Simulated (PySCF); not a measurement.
H2AlF3O2Si (SMILES [OH][Al]([OH])[Si](F)(F)F), singlet, at a GFN2-xTB geometry (such geometries of metal compounds can be far from the true shape).

PySCF was given this input:
```python
from pyscf import gto, scf, dft, solvent

mol = gto.M(
    atom='''
Si    0.909012    0.059754   -0.007058
F     1.514935    1.532986    0.121395
F     1.683800   -0.459050   -1.304809
F     1.710313   -0.680833    1.160453
Al   -1.463464   -0.113089    0.007206
O    -1.952013   -1.676739   -0.051086
O    -2.180382    1.359104    0.073796
H    -2.239880   -2.578152   -0.082683
H    -2.583519    2.214907    0.112788
''',
    basis='6-31g',
    charge=0,
    spin=0,
    verbose=4,
)

mf = dft.RKS(mol)
mf.xc = 'm062x'
mf = mf.PCM()
mf.with_solvent.method = 'IEF-PCM'
mf.with_solvent.eps = 2.3741
mf.kernel()
mf.analyze()
```

**Question.** What does this run give for the HOMO-LUMO gap, total energy, nuclear repulsion energy, number of basis functions, HOMO energy?

**Answer.** 
The HOMO-LUMO gap is 9.81 eV and the total energy is -982.960503 Ha. The nuclear repulsion energy comes out as 466.1765 Eh and the number of basis functions is 75. The HOMO energy is -10.22 eV.

**Question.** Roughly what does it cost on one core?

**Answer.** roughly 40 core-seconds.
